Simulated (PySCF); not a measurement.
**Finite-field polarisability of S⁺ (sulfur, charge +1)**

[Ne] 3s2 3p3, high-spin 4S determinant. All numbers are calculated (PySCF 2.14, no relativity, point nucleus, in aug-cc-pwCVTZ). Frozen: [Ne]. Energy changes in a uniform field (μhartree):

```json
{"axis": "x", "F (au)": "0.0043", "HF": "-101.229", "MP2": "-98.168", "CCSD": "-97.894", "CCSD(T)": "-97.838"}
{"axis": "x", "F (au)": "0.0086", "HF": "-404.997", "MP2": "-392.760", "CCSD": "-391.660", "CCSD(T)": "-391.434"}
```

**Question.** Derive α along x at CCSD(T) from the two fields.

**Answer.** With ΔE = −αF²/2 − γF⁴/24, α = −(16 ΔE(F) − ΔE(2F))/(6F²) = 10.58 bohr³.

**Question.** And the mean polarisability at each level?

**Answer.** HF 10.95, MP2 10.62, CCSD 10.59, CCSD(T) 10.58 bohr³.
